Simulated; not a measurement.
Program: an electronic-structure code. Geometries: PBE0-D4/def2-TZVP. ΔE: electronic, gas phase. CBS: MP2 limit from def2 TZ/QZ plus the TZ coupled-cluster correction, frozen cores. Double bonds are as drawn, so ΔE can hold a change between cis and trans. Functionals use def2-TZVPP. B3LYP here is the variant with VWN-RPA as its local correlation; programs differ in this.

`C/N=C\[SiH3]` + `BOC(C)=O` → `CC(=O)O[SiH3]` + `B/C=N/C`  (redistribution)

`C/N=C\[SiH3]`:

Cartesian coordinates in Å:
```
C 0.695 -1.494 -0.137
N -0.720 -1.246 -0.126
C -1.145 -0.060 -0.016
Si -0.140 1.550 0.148
H 0.941 -2.175 0.682
H 0.956 -2.011 -1.065
H 1.323 -0.594 -0.048
H -2.236 0.050 -0.016
H 0.727 1.776 -1.039
H 0.715 1.540 1.365
H -1.117 2.664 0.252
```

`BOC(C)=O`:

Z-matrix (Å, degrees):
```
C
C 1 1.492
H 1 1.092 2 109.3
H 1 1.092 2 109.8 3 -117.1
H 1 1.087 2 110.0 3 121.2
O 2 1.377 1 110.9 3 58.2
O 2 1.191 1 126.5 3 -119.7
B 6 1.364 2 122.4 1 153.2
H 8 1.194 6 115.5 2 173.6
H 8 1.193 6 120.5 2 -8.5
```

`CC(=O)O[SiH3]`:

Z-matrix (Å, degrees):
```
C
C 1 1.494
H 1 1.092 2 109.5
H 1 1.092 2 109.6 3 -117.3
H 1 1.087 2 110.0 3 121.3
O 2 1.204 1 125.6 3 -120.8
O 2 1.342 1 113.0 3 59.2
Si 7 1.694 2 116.2 1 -180.0
H 8 1.481 7 102.6 2 -179.9
H 8 1.479 7 110.7 2 62.3
H 8 1.479 7 110.7 2 -62.2
```

`B/C=N/C`:

```xyz
10

B    -0.361    2.049   -0.003
C    -0.089    0.560    0.345
N     0.036   -0.292   -0.599
C     0.286   -1.661   -0.254
H    -0.484    2.863    0.866
H    -0.446    2.367   -1.150
H     0.000    0.218    1.390
H     1.216   -1.978   -0.736
H    -0.506   -2.280   -0.686
H     0.349   -1.846    0.827
```

Is it downhill or uphill in electronic energy at CCSD(T)/CBS, and by how much? (Best estimate.)

Computed: Uphill: ΔE = +3.0 kJ/mol.

What do these levels give: B3LYP-D4, ωB97X-V, BLYP, r2SCAN, r2SCAN0, HF/def2-SVP, CCSD/def2-SVP, CCSD/def2-TZVPP, CCSD(T)/def2-TZVPP, SCS-MP2/def2-QZVPP, HF/CBS(def2), CCSD/CBS(def2)? (An estimate is asked.)

The calculation gave: B3LYP-D4 5.3, ωB97X-V 3.9, BLYP 6.2, r2SCAN 5.2, r2SCAN0 3.5, HF/def2-SVP 3.4, CCSD/def2-SVP 17.3, CCSD/def2-TZVPP 2.1, CCSD(T)/def2-TZVPP 4.0, SCS-MP2/def2-QZVPP -1.1, HF/CBS(def2) -9.5, CCSD/CBS(def2) 1.1 kJ/mol.

Largest T1 diagnostic among the species: 0.015.

In def2-TZVPP, CCSD(T) changes the Hartree–Fock value by +13.2 kJ/mol (the triples alone add +2.0 kJ/mol) and MP2 changes it by +10.0 kJ/mol. From PBE to PBE0 (25 % exact exchange), in def2-TZVPP and without D4, ΔE moves by −4.2 kJ/mol. Leaving LDA and LC-ωPBE aside and taking each functional with its dispersion term where it has one, the values, not all of them listed here, spread over 13.3 kJ/mol, from BHLYP-D4 to PBE-D4. LDA lies +5.0 kJ/mol from PBE without D4.

Wall-clock times of runs on species here (10 to 11 atoms): LC-wPBE/def2-TZVPP single point (3 runs), 1.9 to 3.7 s each; PBE0-D4/def2-TZVPP single point (4 runs), 2 to 3.8 s each; B3LYP-D4/def2-TZVPP single point (4 runs), 3.1 to 6.5 s each; wB97X-V/def2-TZVPP single point (4 runs), 5.5 to 12 s each; PBE0-D4/def2-TZVP relaxation (4 runs), 20 to 29 s each; PBE0-D4/def2-TZVP vibrational analysis (4 runs), 92 s to 3.1 min each. They ran on 2 to 4 threads of Arm Neoverse V1 or Arm Neoverse V2 (where recorded). Some hosts were shared with other jobs. The program was a development build.
